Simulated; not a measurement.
Values are calculated unless marked as measured or tabulated.
Pa III, 89 electrons, occupied as [Rn] 5f2 6d1 (the NIST ground configuration). Code: a radial shooting solver on a logarithmic mesh with Libxc functionals. Model: scalar-relativistic Kohn-Sham, PBE, spin-polarised, spherical densities, finite nucleus; open shells are filled with parallel spins first (spin-orbit coupling, left out, can overturn this in heavy ions); Fermi nuclear charge, rms radius 5.6995 fm.

X-ray form factor f0, the Fourier transform of the density (f0(0) = 89):

sin(theta)/lambda (1/angstrom),f0 (electrons)
0.05,87.884
0.1,84.879
0.15,80.753
0.2,76.243
0.25,71.835
0.3,67.755
0.4,60.715
0.5,54.825
0.6,49.703
0.8,41.271
1,34.869
1.25,28.712
1.5,23.833
2,17.319

Timing: the run behind this took 0.33 s on one thread (processor not recorded).
